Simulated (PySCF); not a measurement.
Job file and geometry (Å, from GFN2-xTB) of an NMR shielding run on `CCC[P@](=O)(O)C(C)C`, C$_{6}$H$_{15}$O$_{2}$P, GIAO PBE0/pcSseg-1 NMR shielding, non-relativistic, gas phase in PySCF 2.14.0, density-fitted response routines; density fitting, a coarse starting grid and PySCF grid level 2 are the driver's defaults:

```
{"job": {"kind": "nmr", "xc": "PBE0", "basis": "pcSseg-1"}, "charge": 0, "multiplicity": 1}
C      3.443691    -0.101797     0.455856
C      2.264349    -0.016896    -0.504487
C      0.932192     0.001397     0.232927
P     -0.422976     0.014819    -1.009772
O     -0.295039    -0.975103    -2.087843
O     -0.352474     1.519959    -1.606400
C     -2.049919    -0.020660    -0.130968
C     -2.157666     1.064325     0.928532
C     -2.274991    -1.416656     0.428470
H      3.446499     0.749085     1.134301
H      3.389678    -1.012827     1.047939
H      4.381640    -0.104879    -0.093761
H      2.274261    -0.870092    -1.186142
H      2.348154     0.890316    -1.108046
H      0.850483     0.881747     0.869008
H      0.823918    -0.893699     0.846826
H     -0.285581     1.436889    -2.559581
H     -2.781602     0.168582    -0.926770
H     -3.181270     1.134044     1.293516
H     -1.509634     0.840548     1.773378
H     -1.870471     2.027667     0.513144
H     -2.111876    -2.155765    -0.352987
H     -1.582641    -1.619327     1.243893
H     -3.290457    -1.521913     0.806522
```

Task: Write the output of this run.

Result: 
```
coarse grid: 19616 points
cycle   1  E = -728.5912129345  dE =  1.186e+00  |g| = 1.094e+00  |ddm| = 4.255e+00
cycle   2  E = -728.1694008867  dE =  4.218e-01  |g| = 1.831e+00  |ddm| = 2.943e+00
cycle   3  E = -728.8020116091  dE = -6.326e-01  |g| = 3.137e-01  |ddm| = 2.265e+00
cycle   4  E = -728.8215639690  dE = -1.955e-02  |g| = 7.143e-02  |ddm| = 3.125e-01
cycle   5  E = -728.8222782322  dE = -7.143e-04  |g| = 2.836e-02  |ddm| = 6.184e-02
cycle   6  E = -728.8224443503  dE = -1.661e-04  |g| = 5.202e-03  |ddm| = 2.635e-02
cycle   7  E = -728.8224497644  dE = -5.414e-06  |g| = 1.192e-03  |ddm| = 5.139e-03
final grid: 182176 points
cycle   8  E = -728.8988133967  dE = -4.762e-05  |g| = 1.382e-02  |ddm| = 3.562e-02
cycle   9  E = -728.8987668185  dE =  4.658e-05  |g| = 2.042e-02  |ddm| = 2.903e-02
cycle  10  E = -728.8988554558  dE = -8.864e-05  |g| = 3.001e-03  |ddm| = 1.909e-02
cycle  11  E = -728.8988571605  dE = -1.705e-06  |g| = 3.292e-04  |ddm| = 2.632e-03
cycle  12  E = -728.8988571738  dE = -1.333e-08  |g| = 2.028e-04  |ddm| = 4.150e-04
cycle  13  E = -728.8988571810  dE = -7.141e-09  |g| = 3.305e-05  |ddm| = 1.680e-04
cycle  14  E = -728.8988571812  dE = -2.208e-10  |g| = 5.642e-06  |ddm| = 3.670e-05
converged SCF energy = -728.8988571812

GIAO shielding tensors (ppm)
atom      isotropic    diamagn.    paramagn.     s11        s22        s33       span
  0 C      168.853     244.652     -75.799    157.283    161.322    187.952     30.669
  1 C      169.973     248.202     -78.229    164.361    172.416    173.144      8.784
  2 C      157.374     263.122    -105.748    144.070    155.922    172.130     28.060
  3 P      267.764     967.201    -699.437    203.112    216.667    383.513    180.401
  4 O      199.581     398.931    -199.349    126.047    172.677    300.020    173.973
  5 O      235.314     393.368    -158.054    157.714    245.687    302.542    144.828
  6 C      149.079     258.877    -109.798    137.511    143.633    166.092     28.582
  7 C      169.198     250.286     -81.089    158.406    162.337    186.850     28.444
  8 C      169.839     249.612     -79.772    158.318    163.753    187.448     29.130
  9 H       30.771      28.814       1.957     26.360     29.117     36.836     10.476
 10 H       30.784      28.869       1.915     26.391     29.108     36.853     10.461
 11 H       30.265      26.305       3.959     25.286     27.354     38.155     12.869
 12 H       29.778      32.050      -2.272     23.387     31.212     34.735     11.348
 13 H       30.159      31.961      -1.802     23.924     31.471     35.081     11.157
 14 H       30.355      36.881      -6.526     25.632     31.453     33.980      8.348
 15 H       30.489      36.901      -6.412     25.394     31.640     34.432      9.038
 16 H       29.677      31.963      -2.286     23.309     24.320     41.402     18.093
 17 H       29.930      32.842      -2.913     27.418     27.758     34.613      7.196
 18 H       30.424      29.766       0.659     25.890     27.518     37.866     11.976
 19 H       31.133      32.857      -1.724     27.259     30.491     35.650      8.390
 20 H       30.088      31.604      -1.516     24.883     29.549     35.833     10.951
 21 H       29.861      30.859      -0.998     24.612     29.029     35.942     11.330
 22 H       31.118      32.461      -1.343     26.894     30.551     35.909      9.015
 23 H       30.522      29.428       1.094     26.004     27.653     37.910     11.906
```

Task: Turn these shieldings into chemical shifts. Scale: TMS for ¹³C (186.93 ppm) and ¹H (31.72 ppm); ³¹P (318.38 ppm) vs H3PO4; H2O for ¹⁷O (336.08 ppm) (reference shieldings calculated alike).

Result: Averaging equivalent atoms: C 6: 37.8; C 2: 29.6; C 0: 18.1; C 7: 17.7; C 8: 17.1; C 1: 17.0; P 3: 50.6; O 4: 136.5; O 5: 100.8; H 16: 2.04; H 12: 1.94; H 17: 1.79; H 13: 1.56; H 14: 1.36; H 15: 1.23; H 21/22/23: 1.22; H 18/19/20: 1.17; H 9/10/11: 1.11 ppm. Experimental scales use liquid or dissolved standards, which lie at an offset from isolated H2O (liquid H2O: subtract about 36 ppm) and H3PO4.

Size and cost of the density-fitted run: 235 basis functions, of the order of 2.5 core-minutes.
